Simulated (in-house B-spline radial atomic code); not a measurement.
Orbital energies and mean radii along the 2-electron series, configuration 1s2. The effective charge is n√(-2ε), a non-relativistic measure. Computed with a B-spline radial code for spherical atoms: Dirac-Hartree-Fock, average of the configuration, finite nuclei.

```csv
ion,Z,energy of 1s1/2 (Eh),mean radius of 1s1/2 (bohr),effective charge of 1s1/2
U90+,92,-4783.14,0.013588,97.807
Np91+,93,-4906.76,0.013371,99.063
Pu92+,94,-5032.28,0.013159,100.32
Am93+,95,-5160.55,0.012949,101.59
Cm94+,96,-5291.6,0.012741,102.87
Bk95+,97,-5425.06,0.012537,104.16
Cf96+,98,-5561.11,0.012337,105.46
Es97+,99,-5699.96,0.012138,106.77
Fm98+,100,-5841.54,0.011943,108.09
Md99+,101,-5986.11,0.01175,109.42
No100+,102,?,?,?
Lr101+,103,?,?,?
Rf102+,104,-6437.91,0.011186,113.47
Db103+,105,?,?,?
Sg104+,106,-6755.41,0.01082,116.24
Bh105+,107,-6919.32,0.01064,117.64
```

Problem. Fill in the row of No100+.

Solution. energy of 1s1/2 (Eh): -6133.68; mean radius of 1s1/2 (bohr): 0.01156; effective charge of 1s1/2: 110.76.

Problem. Fill in the row of Lr101+.

Solution. energy of 1s1/2 (Eh): -6284.12; mean radius of 1s1/2 (bohr): 0.011372; effective charge of 1s1/2: 112.11.

Problem. Fill in the row of Db103+.

Solution. energy of 1s1/2 (Eh): -6594.97; mean radius of 1s1/2 (bohr): 0.011002; effective charge of 1s1/2: 114.85.

Problem. How does the screening of 1s1/2 change?

Solution. Z less the effective charge goes from -5.81 at Z = 92 to -10.64 at Z = 107; as the effective charge is taken from the energy by the non-relativistic formula, relativistic binding enters this too.

Time and hardware: 16 timed runs behind this needed 0.09 to 0.19 s of wall time each (median 0.13 s), on one thread (processor not recorded).
